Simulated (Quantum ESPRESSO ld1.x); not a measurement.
Question: The mean radii <r> (bohr) of the occupied orbitals of an atom or ion are listed with their occupations. All-electron calculation, scalar-relativistic Kohn-Sham, Wu-Cohen GGA, spin-unpolarised, spherical densities, point nucleus. Program: ld1.x of Quantum ESPRESSO 7.5.

| orbital | occ. | <r> |
|---|---|---|
| 1s | 2 | 0.01236 |
| 2s | 2 | 0.05189 |
| 2p | 6 | 0.04935 |
| 3s | 2 | 0.1342 |
| 3p | 6 | 0.1401 |
| 3d | 10 | 0.1278 |
| 4s | 2 | 0.2886 |
| 4p | 6 | 0.3140 |
| 4d | 10 | 0.3247 |
| 4f | 14 | 0.3157 |
| 5s | 2 | 0.5886 |
| 5p | 6 | 0.6670 |
| 5d | 10 | 0.7731 |
| 6s | 2 | 1.301 |
| 6p | 6 | 1.661 |
| 5f | 10 | 1.204 |
| 7s | 2 | 3.902 |

Name the element and its charge.

Answer: Z = 98, californium, charge 0: Cf in [Rn] 5f10 7s2. The 1s radius gives Z: for a bare nucleus <r> = (2 gamma + 1)/(2Z) with gamma = sqrt(1 - (Z/c)^2), 0.01223 bohr for Z = 98, and screening makes it slightly larger (0.01236 here). The occupations add up to 98, and the charge is Z minus that.

Timing: the run behind this took 0.86 s on one thread (processor not recorded).
